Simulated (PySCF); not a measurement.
Compound: 1-bromo-1-cyclohexene, C6H9Br.
Numbering: `[Br:1][C:2]1=[CH:3][CH2:4][CH2:5][CH2:6][CH2:7]1` (hydrogens: H8 on C3; H9, H10 on C4; H11, H12 on C5; H13, H14 on C6; H15, H16 on C7)

All values: B3LYP/def2-SVPD (PySCF, non-relativistic), on one gas-phase PBE0-D3(BJ)/def2-SVP geometry that isn't relaxed in the solvent. The solvent is an IEF-PCM continuum (van der Waals radii × 1.2), and excitations are vertical TDDFT with non-equilibrium linear response and a frozen core. The model holds no explicit solvent molecules, cavitation or dispersion. Spin–orbit coupling is left out although an atom past zinc is present.

Gas-phase singlets (H = HOMO, L = LUMO):

```json
{"state": "S1", "E (eV)": "5.293", "λ (nm)": "234", "f": "0.000", "leading configurations": "H→L+1 73%, H→L 24%"}
{"state": "S2", "E (eV)": "5.955", "λ (nm)": "208", "f": "0.155", "leading configurations": "H→L 66%, H→L+1 18%"}
{"state": "S3", "E (eV)": "6.312", "λ (nm)": "196", "f": "0.065", "leading configurations": "H→L+2 84%"}
{"state": "S4", "E (eV)": "6.460", "λ (nm)": "192", "f": "0.002", "leading configurations": "H-1→L+1 67%, H-1→L 31%"}
{"state": "S5", "E (eV)": "6.474", "λ (nm)": "192", "f": "0.002", "leading configurations": "H-1→L 64%, H-1→L+1 30%"}
```

Problem. What are the lowest 5 singlets in chloroform (ε = 4.711)?

Solution. 
```tsv
state	E (eV)	λ (nm)	f	leading configurations	change by rank (eV)
S1	5.259	236	0.000	H→L 93%	-0.034
S2	5.980	207	0.249	H→L+1 83%	+0.025
S3	6.300	197	0.076	H→L+2 89%	-0.012
S4	6.549	189	0.003	H-1→L 85%, H-1→L+1 12%	+0.089
S5	6.653	186	0.002	H-1→L+1 86%, H-1→L 12%	+0.179
```

Problem. Give the list for acetone (ε = 20.49), n² = 1.85.

Solution. 
```
state  E (eV)  λ (nm)      f  leading configurations  change by rank (eV)
   S1   5.252     236  0.000                 H→L 97%               -0.041
   S2   6.017     206  0.234     H→L+1 85%, H→L+2 9%               +0.062
   S3   6.302     197  0.078               H→L+2 88%               -0.010
   S4   6.580     188  0.004               H-1→L 94%               +0.120
   S5   6.710     185  0.002             H-1→L+1 94%               +0.236
```

Problem. The ground-state energy changes by -0.099 eV from gas to acetone. By how much does the total energy of gas-phase S2 change?

Solution. E(S2) = E(S0) + excitation energy, so it changes by -0.099 + 0.062 = -0.037 eV: it is lowered less than the ground state, which is what a blue shift means. This is the vertical state, with the slow part of the continuum still set for S0.

Problem. How do the frontier levels move from gas to acetone?

Solution. 
```tsv
orbital	gas (eV)	solvent (eV)	change (eV)	Löwdin shares, gas	Löwdin shares, solvent
LUMO+2	0.52	0.55	+0.03	Br1 29 %, C2 10 %, C3 7 %, C6 7 %	Br1 39 %, C3 9 %, C2 8 %, C7 8 %
LUMO+1	-0.15	-0.12	+0.03	Br1 45 %, C2 23 %, C3 11 %	C2 30 %, C3 28 %, Br1 11 %, C4 6 %
LUMO	-0.22	-0.19	+0.03	C2 24 %, C3 21 %, Br1 17 %, C4 7 %	Br1 60 %, C2 21 %
HOMO	-6.60	-6.60	0.00	Br1 32 %, C3 25 %, C2 24 %, C4 6 %	Br1 27 %, C2 26 %, C3 26 %, C4 6 %
HOMO-1	-7.76	-7.93	-0.17	Br1 82 %, C2 8 %	Br1 79 %, C2 8 %, C7 5 %
HOMO-2	-8.61	-8.64	-0.03	Br1 49 %, C2 16 %, C7 10 %, C3 7 %	Br1 37 %, C7 11 %, C2 10 %, C3 7 %
HOMO-3	-8.90	-8.74	+0.16	Br1 16 %, C5 13 %, C4 12 %, C3 11 %	Br1 23 %, C5 13 %, C6 10 %, C4 9 %
```

The HOMO–LUMO gap goes from 6.37 to 6.42 eV. Rows go by rank; for LUMO and LUMO+1 the atom shares or the degeneracy differ between the runs, so the row needn't follow one orbital.

Rough CPU time on one thread of a shared machine: about 1.8 min. This is the whole response run at B3LYP/def2-SVPD in acetone, SCF included.

Cost: 3 timed runs behind this (TDDFT B3LYP/def2-SVPD; inputs of 16 atoms) took 99 s to 2 min of wall time each, on one thread (processor not recorded).
